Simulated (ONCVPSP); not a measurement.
curium, ONCV: configuration errors across variants

curium (Cm), optimised norm-conserving Vanderbilt (ONCV), made with ONCVPSP 4.0.1 (PBE, scalar-relativistic). Core [Xe] 4f14 5d10, reference 5f7 6s2 6p6 6d1 7s1.75 (charge +0.25). Waves: 6s+7s: rc 2.25 bohr, ncon 4, nbas 8, qcut 6.3 1/bohr, 2 projectors; 6p: rc 2.50 bohr, ncon 4, nbas 8, qcut 7 1/bohr, 2 projectors, debl 3.3 Ha; 6d: rc 3.10 bohr, ncon 3, nbas 7, qcut 5 1/bohr, 2 projectors, debl 0.9 Ha; 5f: rc 1.15 bohr, ncon 3, nbas 6, qcut 9.6 1/bohr, 1 projector. Local part: polynomial inside 1.00 bohr (lpopt 5, dvloc0 6 Ha). Core correction: Teter function, fcfact 1.75, rcfact 1.15.

All-electron excitation energies from the reference (eV): (1) 5f7 6s2 6p6 6d1 7s2 -1.288; (2) 5f7 6s2 6p6 6d1 7s1 5.854; (3) 5f7 6s2 6p6 6d1 7s0 18.686.

3 further variants failed, have other tests or too few solved ones, and are left out.

A true bound ghost makes a file unfit for plane-wave use even where its test errors are small: the radial tests pick states by their node count and pass the ghost by.

Errors AE − PS in meV (a dash: test not solved or not reliable):

| change | (1) | (2) | (3) | bound ghosts | GHOST(+) flags above zero |
| --- | --- | --- | --- | --- | --- |
| base | +0.8 | -3.5 | -11 | s, p | d |
| s: qcut 4.1; p: qcut 4.5; d: qcut 3.2; f: qcut 6.2 | +0.8 | -4.1 | -17 | s, d, p | none |
| s: qcut 4.6; p: qcut 5.1; d: qcut 3.7; f: qcut 7 | +0.8 | -3.8 | -14 | s, p | d |
| s: qcut 5.3; p: qcut 5.9; d: qcut 4.2; f: qcut 8 | +0.8 | -3.6 | -12 | s, p | d |
| p: qcut 7.1; f: qcut 9.7 | +0.8 | -3.5 | -11 | s, p | d |
| s: qcut 6.8; p: qcut 7.5; d: qcut 5.4; f: qcut 10.3 | +0.8 | -3.5 | -11 | s, p | d |
| s: qcut 7.5; p: qcut 8.3; d: qcut 5.9; f: qcut 11.4 | +0.8 | -3.5 | -10 | s, p | d |

(1) Give the same row for: s: qcut 5.9; p: qcut 6.5; d: qcut 4.6; f: qcut 8.9.

Results:

(1) +0.8, -3.6, -11; bound ghosts: s, p; GHOST(+) flags above zero: d.

Timing: 8 timed runs behind this took 4.5 to 5 s of wall time each (median 4.9 s), on one thread (processor not recorded).
